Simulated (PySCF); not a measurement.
trisilylphosphine (H₉PSi₃), singlet, at a GFN2-xTB geometry; CCSD/STO-3G (PySCF).

This input is right and runs as meant.

Here is a job for PySCF.
```python
from pyscf import gto, scf, cc

mol = gto.M(
    atom='''
Si   -0.73150406    1.82305785   -0.40791737
P     0.18821174   -0.17350413   -0.73727730
Si    1.86473710   -0.16240545    0.72209052
Si   -1.27528289   -1.52970289    0.24227527
H     0.23660144    2.81452484   -0.86999042
H    -1.05477390    2.07124934    1.00037921
H    -1.95510257    1.86016427   -1.20489688
H     2.82295740    0.83662120    0.25571496
H     2.44340496   -1.50357383    0.70954322
H     1.42887523    0.17189027    2.08138167
H    -0.68465939   -2.86566528    0.23155487
H    -2.49681096   -1.47983083   -0.55717985
H    -1.57497050   -1.13611115    1.62237473
''',
    basis='sto-3g',
    verbose=4,
)

mf = scf.RHF(mol)
mf.kernel()

mycc = cc.CCSD(mf)
mycc.kernel()
print('E(CCSD) = %.10f' % mycc.e_tot)
```

It converges to -1199.22671 Eh.

Edit:
```diff
     basis='sto-3g',
+    max_memory=4,
 )
```

Problem. What does the program do after this edit?

Solution. max_memory was typed in GB, but PySCF reads MB. The program accepts it and gives the same energy as the correct input, -1199.22671 Eh, so here the slip does no harm.

Edit:
```diff
     basis='sto-3g',
+    spin=2,
 )
-mf = scf.RHF(mol)
+mf = scf.UHF(mol)
 mf.kernel()
```

Problem. What happens when this is run?

Solution. The spin was typed as 2, another state of the same parity. The run ends without an error, but with the wrong result: -1198.92699 Eh against -1199.22671 Eh for the correct input (188.1 kcal/mol). Signs: electrons (alpha, beta) 34, 32 in place of 33, 33; <S^2> 2.02 in place of 0.00.

Edit:
```diff
 mf = scf.RHF(mol)
+mf.max_cycle = 2
 mf.kernel()
```

Problem. What happens when this is run?

Solution. The correlated step ran on an unconverged SCF. The run doesn't converge: `SCF not converged.`.

Edit:
```diff
     basis='sto-3g',
+    spin=1,
 )
```

Problem. Predict the outcome of the edited job.

Solution. spin was given the multiplicity 2S+1, but PySCF reads 2S. The program stops before any SCF cycle: `RuntimeError: Electron number 66 and spin 1 are not consistent`.
